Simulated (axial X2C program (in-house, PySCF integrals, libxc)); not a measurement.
## Spin–orbit effects down a group: molecules with Mg (ions), PBE0

All values come from calculations with an in-house relativistic program for diatomic molecules, spin-free (one-electron X2C) or two-component (2c: spin–orbit coupling with atomic mean-field Coulomb and Gaunt terms, which also bring small scalar terms), in Dyall basis sets with cores contracted in-house; open shells are unrestricted.

Basis sets: At dyall-cv3z, Br dyall-cv3z, Cl dyall-av3z, F dyall-av3z, I dyall-cv3z, Mg dyall-cv3z.

```
molecule  spin-free state  Re (Å)  ωe (cm⁻¹)  De (eV)  2c state  Re 2c (Å)  ωe 2c (cm⁻¹)  De 2c (eV)
    MgF⁺   M_S = 0, Λ = 0   1.691      837.7     4.15     Ω = 0      1.691         837.6        4.15
   MgCl⁺   M_S = 0, Λ = 0   2.104      559.9     3.13     Ω = 0      2.104         559.7        3.12
   MgBr⁺   M_S = 0, Λ = 0   2.246      450.6     2.77     Ω = 0      2.247         448.7        2.67
    MgI⁺   M_S = 0, Λ = 0   2.455      382.9     2.38     Ω = 0      2.464         373.2        2.14
   MgAt⁺   M_S = 0, Λ = 0   2.539      348.2     2.23     Ω = 0      2.605         297.7        1.72
```

(1) Work out the shifts from the spin-free to the two-component result.

Fragments in 2c: Mg+ + F, Cl + Mg+, Br + Mg+, I + Mg+, At + Mg+. Each entry is the lowest single determinant of a limited PBE0 search at one distance. De goes to single-determinant-based atoms at the same level (for ions the charge split of lowest energy) and is withheld (n/a) where an atom does not fit its ground term or J level. Main or longest-lived isotopes. Some light 2c atoms are not at their ground J level, so De misses part of their lowering (0.04 eV or less). The functionals have no current term, which raises determinants with orbital currents.

Results:

(1) 

```json
{"molecule": "MgF⁺", "2c state": "Ω = 0", "ΔRe (Å)": "0.000", "Δωe (cm⁻¹)": "-0.1", "ΔDe (eV)": "0.00"}
{"molecule": "MgCl⁺", "2c state": "Ω = 0", "ΔRe (Å)": "0.000", "Δωe (cm⁻¹)": "-0.2", "ΔDe (eV)": "-0.01"}
{"molecule": "MgBr⁺", "2c state": "Ω = 0", "ΔRe (Å)": "0.001", "Δωe (cm⁻¹)": "-1.9", "ΔDe (eV)": "-0.10"}
{"molecule": "MgI⁺", "2c state": "Ω = 0", "ΔRe (Å)": "0.009", "Δωe (cm⁻¹)": "-9.7", "ΔDe (eV)": "-0.24"}
{"molecule": "MgAt⁺", "2c state": "Ω = 0", "ΔRe (Å)": "0.066", "Δωe (cm⁻¹)": "-50.5", "ΔDe (eV)": "-0.51"}
```

Shifts of one unit in the last digit are rounding.

Timing: 10 timed runs behind this (inputs of 2 atoms) needed 1.1 to 12 s of wall time each (median 4.3 s), on one thread of Arm Neoverse V1 or Arm Neoverse V2. The hosts were shared with other jobs.
